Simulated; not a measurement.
Program: an electronic-structure code.

input.yaml

```yaml
crystal:
  periodic: [false, false, false]
  atoms:
    - { symbol: Al, position_ang: [-0.510497, -0.378896, 0.430991] }
    - { symbol: O, position_ang: [0.250245, 1.146961, 0.428784] }
    - { symbol: O, position_ang: [-1.626756, -0.702832, 1.638996] }
    - { symbol: O, position_ang: [-0.096131, -1.465642, -0.773079] }
    - { symbol: H, position_ang: [1.364438, 1.312898, -0.946325] }
    - { symbol: Br, position_ang: [2.124601, 1.024409, -2.14065] }
    - { symbol: H, position_ang: [0.110178, 1.848266, 1.057043] }
    - { symbol: H, position_ang: [-2.138848, -1.4897, 1.781942] }
    - { symbol: H, position_ang: [0.52297, -1.295364, -1.477604] }
basis:
  gaussian: { orbitals: def2-SVP }
hamiltonian:
  xc: { name: BHLYP }
  dispersion: d4
neb:
  order_check: false
  images: 6
  f_tol: 0.05
  max_iterations: 8
  climbing: false
  final_atoms:
    - { symbol: Al, position_ang: [-0.17902673, -0.27778903, -0.32182592] }
    - { symbol: O, position_ang: [0.93030943, 0.95955805, 0.69052144] }
    - { symbol: O, position_ang: [-1.42100826, -0.02032424, 0.82359542] }
    - { symbol: O, position_ang: [0.55500161, -1.80019048, -0.39105656] }
    - { symbol: H, position_ang: [1.1607885, 1.75412876, 0.20285108] }
    - { symbol: Br, position_ang: [-0.24059246, 0.92898783, -2.27572626] }
    - { symbol: H, position_ang: [0.3517578, 1.20550954, 1.42222604] }
    - { symbol: H, position_ang: [-2.1787474, -0.57106351, 0.97479803] }
  initial_path: idpp
```

Command:

```bash
$ dft run input.yaml --threads 2 --pin off --max-ram 3072MiB --backend cpu --events-out ev --progress --plain --runs-dir out
```

What happens when this is run?

The input was rejected before any iteration.

```
Error: invalid value for `neb.final_atoms`: lists 8 atoms but crystal.atoms has 9 — the final endpoint must contain the same atoms in the same order
```

Timing: the BHLYP-D4/def2-SVP path search behind this (9 atoms in its input) lasted 0.02 s of wall time on 2 threads of Arm Neoverse V2. The host was shared, so the time is rough. The program was a development build.
